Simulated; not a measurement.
SnHMe2Cl (C2H7ClSn). The state is a singlet with charge 0. Geometry relaxed at PBE-D4/def2-SVP.

```csv
atom,x (Å),y (Å),z (Å)
Sn1,0.5764,0.4437,-0.2319
H2,1.1079,1.3454,-1.6145
C3,0.5006,-1.6861,-0.5958
H4,-0.2199,-1.9049,-1.4083
H5,0.1790,-2.2024,0.3285
H6,1.5038,-2.0499,-0.8871
C7,-1.2452,1.2242,0.6323
H8,-1.1058,2.2888,0.8986
H9,-1.4900,0.6485,1.5450
H10,-2.0768,1.1326,-0.0937
Cl11,2.2699,0.7600,1.4268
```

In the def2 sets Sn takes a core potential; there is no spin–orbit coupling.

(1) Estimate the harmonic wavenumbers at RKS PBE-D4/def2-SVP (unscaled). Is this a minimum?

Answers

(1) 56, 58, 118, 122, 130, 350, 487, 498, 520, 545, 696, 743, 756, 769, 1159, 1165, 1375, 1380, 1380, 1387, 1834, 2991, 2991, 3103, 3103, 3114, 3114 cm⁻¹. Yes, no mode is imaginary beyond noise. Zero-point energy 203.0 kJ/mol. Run time 2.6 min (4 threads of Intel Xeon on a shared host).
